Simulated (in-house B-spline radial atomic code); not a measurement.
A run on Fe- that did not converge. Method: scalar-relativistic (X2C) PBE0, spin-polarised, spherical fractional occupations, Fermi nucleus of rms radius 3.7377 fm; computed with a B-spline radial code for spherical atoms.

Command:
```bash
python run_scf.py task.json out
```
Settings (nuclear radius in fm, mass in u):
```
Z                26
configuration    [Ar] 3d7 4s2
hamiltonian      x2c
method           pbe0
spin_polarised   True
nucleus          fermi
rms_radius       3.7377
atomic_mass      55.93494
speed_of_light   137.035999084
```

First and last ten iterations of the last attempt (damped for 15 steps, keeping 80 % of the old Fock matrix, then DIIS):
```
 iter        energy (Eh)    residual
    1       -1259.736911    3.92e-01
    2       -1260.002419    5.97e-01
    3       -1265.724057    4.11e-01
    4       -1269.024086    2.56e-01
    5       -1270.793941    1.48e-01
    6       -1271.660848    9.18e-02
    7       -1272.043267    6.50e-02
    8       -1272.197320    4.35e-02
    9       -1272.259994    2.83e-02
   10       -1271.615308    8.60e-02
  111       -1269.928354    2.18e-01
  112       -1271.396969    1.22e-01
  113       -1272.025549    6.50e-02
  114       -1271.396960    8.65e-02
  115       -1272.190973    3.71e-02
  116       -1271.647882    7.05e-02
  117       -1271.726600    6.48e-02
  118       -1271.722847    6.51e-02
  119       -1271.718590    6.50e-02
  120       -1271.078935    6.64e-02
 not converged after 120 iterations
```

The smallest residual met was 2.2e-02; the threshold is about 3e-07. No energy from this run should be used.Radii and densities under X2C are those of the two-component orbitals, without the picture-change correction, which makes inner s shells of heavy atoms about 5 % too small.

Cost: the run behind this lasted 4.7 s of wall time on one thread (processor not recorded).
